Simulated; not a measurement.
## AlSi28H36 nanodot (central Si replaced) (charge 0, multiplicity 2)

Method: PBE-D3(BJ)/def2-SVP.

The highest occupied spin orbital is -5.67 eV. The dipole moment comes out as 0.86 D and the vertical electron affinity (Delta-SCF) comes out as 3.73 eV. The total energy comes out as -8363.4574 Ha.

Bonds (Å): Al1–Si2 2.422, Al1–Si3 2.421, Al1–Si4 2.502, Al1–Si5 2.505, Si2–Si6 2.354, Si2–Si8 2.354, Si2–Si11 2.354, Si3–Si7 2.354, Si3–Si9 2.354, Si3–Si12 2.354, Si4–Si10 2.386, Si4–Si14 2.352, Si4–Si15 2.351, Si5–Si13 2.385, Si5–Si16 2.351, Si5–Si17 2.352, Si6–Si18 2.366, Si6–Si20 2.358, Si6–H30 1.512, Si7–Si18 2.366, Si7–Si21 2.358, Si7–H31 1.513, Si8–Si19 2.366, Si8–Si22 2.358, Si8–H32 1.513, Si9–Si19 2.366, Si9–Si23 2.358, Si9–H33 1.512, Si10–Si20 2.362, Si10–Si21 2.362, Si10–H34 1.518, Si11–Si24 2.364, Si11–Si25 2.365, Si11–H35 1.513, Si12–Si26 2.365, Si12–Si27 2.364, Si12–H36 1.513, Si13–Si22 2.362, Si13–Si23 2.362, Si13–H37 1.518, Si14–Si24 2.364, Si14–Si28 2.357, Si14–H38 1.513, Si15–Si26 2.364, Si15–Si29 2.357, Si15–H39 1.513, Si16–Si25 2.364, Si16–Si28 2.357, Si16–H40 1.513, Si17–Si27 2.363, Si17–Si29 2.357, Si17–H41 1.513, Si18–H42 1.512, Si18–H43 1.505, Si19–H44 1.505, Si19–H45 1.512, Si20–H46 1.512, Si20–H47 1.504, Si21–H48 1.512, Si21–H49 1.503, Si22–H50 1.512, Si22–H51 1.503, Si23–H52 1.511, Si23–H53 1.504, Si24–H54 1.504, Si24–H55 1.512, Si25–H56 1.504, Si25–H57 1.512, Si26–H58 1.504, Si26–H59 1.512, Si27–H60 1.504, Si27–H61 1.512, Si28–H62 1.510, Si28–H63 1.505, Si29–H64 1.505, Si29–H65 1.510. Bond angles (°): Si2–Al1–Si3 116.2, Si2–Al1–Si4 110.9, Si2–Al1–Si5 111.6, Si3–Al1–Si4 111.7, Si3–Al1–Si5 110.7, Si4–Al1–Si5 93.4, Al1–Si2–Si6 106.0, Al1–Si2–Si8 105.5, Al1–Si2–Si11 110.1, Si6–Si2–Si8 110.3, Si6–Si2–Si11 112.5, Si8–Si2–Si11 112.1, Al1–Si3–Si7 105.4, Al1–Si3–Si9 106.1, Al1–Si3–Si12 110.1, Si7–Si3–Si9 110.3, Si7–Si3–Si12 112.0, Si9–Si3–Si12 112.5, Al1–Si4–Si10 97.6, Al1–Si4–Si14 113.6, Al1–Si4–Si15 113.0, Si10–Si4–Si14 108.9, Si10–Si4–Si15 108.5, Si14–Si4–Si15 113.8, Al1–Si5–Si13 97.7, Al1–Si5–Si16 112.9, Al1–Si5–Si17 113.5, Si13–Si5–Si16 108.6, Si13–Si5–Si17 108.9, Si16–Si5–Si17 113.9, Si2–Si6–Si18 112.9, Si2–Si6–Si20 109.6, Si2–Si6–H30 112.9, Si18–Si6–Si20 103.0, Si18–Si6–H30 108.7, Si20–Si6–H30 109.4, Si3–Si7–Si18 113.3, Si3–Si7–Si21 109.9, Si3–Si7–H31 112.7, Si18–Si7–Si21 102.7, Si18–Si7–H31 108.5, Si21–Si7–H31 109.3, Si2–Si8–Si19 113.3, Si2–Si8–Si22 109.9, Si2–Si8–H32 112.8, Si19–Si8–Si22 102.6, Si19–Si8–H32 108.5, Si22–Si8–H32 109.3, Si3–Si9–Si19 112.9, Si3–Si9–Si23 109.5, Si3–Si9–H33 112.8, Si19–Si9–Si23 103.1, Si19–Si9–H33 108.7, Si23–Si9–H33 109.4, Si4–Si10–Si20 116.5, Si4–Si10–Si21 116.6, Si4–Si10–H34 103.6, Si20–Si10–Si21 102.7, Si20–Si10–H34 108.7, Si21–Si10–H34 108.5, Si2–Si11–Si24 113.8, Si2–Si11–Si25 113.7, Si2–Si11–H35 112.4, Si24–Si11–Si25 100.4, Si24–Si11–H35 107.9, Si25–Si11–H35 107.8, Si3–Si12–Si26 113.7, Si3–Si12–Si27 113.7, Si3–Si12–H36 112.5, Si26–Si12–Si27 100.4, Si26–Si12–H36 107.8, Si27–Si12–H36 107.9, Si5–Si13–Si22 116.6, Si5–Si13–Si23 116.6, Si5–Si13–H37 103.6, Si22–Si13–Si23 102.7, Si22–Si13–H37 108.5, Si23–Si13–H37 108.6, Si4–Si14–Si24 113.0, Si4–Si14–Si28 110.7, Si4–Si14–H38 108.6, Si24–Si14–Si28 104.6, Si24–Si14–H38 109.8, Si28–Si14–H38 110.1, Si4–Si15–Si26 113.2, Si4–Si15–Si29 111.2, Si4–Si15–H39 108.7, Si26–Si15–Si29 104.1, Si26–Si15–H39 109.5, Si29–Si15–H39 110.1, Si5–Si16–Si25 113.2, Si5–Si16–Si28 111.3, Si5–Si16–H40 108.5, Si25–Si16–Si28 104.2, Si25–Si16–H40 109.5, Si28–Si16–H40 110.1, Si5–Si17–Si27 113.0, Si5–Si17–Si29 110.8, Si5–Si17–H41 108.5, Si27–Si17–Si29 104.7, Si27–Si17–H41 109.7, Si29–Si17–H41 110.1, Si6–Si18–Si7 113.1, Si6–Si18–H42 106.1, Si6–Si18–H43 111.8, Si7–Si18–H42 106.1, Si7–Si18–H43 111.8, H42–Si18–H43 107.4, Si8–Si19–Si9 113.1, Si8–Si19–H44 111.9, Si8–Si19–H45 106.0, Si9–Si19–H44 111.7, Si9–Si19–H45 106.2, H44–Si19–H45 107.4, Si6–Si20–Si10 110.1, Si6–Si20–H46 108.1, Si6–Si20–H47 112.9, Si10–Si20–H46 105.2, Si10–Si20–H47 112.4, H46–Si20–H47 107.8, Si7–Si21–Si10 110.3, Si7–Si21–H48 107.9, Si7–Si21–H49 113.1, Si10–Si21–H48 105.0, Si10–Si21–H49 112.4, H48–Si21–H49 107.7, Si8–Si22–Si13 110.3, Si8–Si22–H50 107.9, Si8–Si22–H51 113.1, Si13–Si22–H50 105.0, Si13–Si22–H51 112.3, H50–Si22–H51 107.7, Si9–Si23–Si13 110.0, Si9–Si23–H52 108.2, Si9–Si23–H53 112.9, Si13–Si23–H52 105.1, Si13–Si23–H53 112.4, H52–Si23–H53 107.8, Si11–Si24–Si14 111.6, Si11–Si24–H54 113.3, Si11–Si24–H55 106.5, Si14–Si24–H54 111.5, Si14–Si24–H55 106.0, H54–Si24–H55 107.5, Si11–Si25–Si16 111.9, Si11–Si25–H56 113.2, Si11–Si25–H57 106.4, Si16–Si25–H56 111.5, Si16–Si25–H57 105.8, H56–Si25–H57 107.4, Si12–Si26–Si15 112.0, Si12–Si26–H58 113.2, Si12–Si26–H59 106.4, Si15–Si26–H58 111.6, Si15–Si26–H59 105.8, H58–Si26–H59 107.4, Si12–Si27–Si17 111.5, Si12–Si27–H60 113.3, Si12–Si27–H61 106.6, Si17–Si27–H60 111.5, Si17–Si27–H61 106.0, H60–Si27–H61 107.5, Si14–Si28–Si16 106.6, Si14–Si28–H62 108.4, Si14–Si28–H63 112.4, Si16–Si28–H62 108.3, Si16–Si28–H63 112.6, H62–Si28–H63 108.4, Si15–Si29–Si17 106.6, Si15–Si29–H64 112.6, Si15–Si29–H65 108.4, Si17–Si29–H64 112.3, Si17–Si29–H65 108.4, H64–Si29–H65 108.4.
Charge 0, spin multiplicity 2.
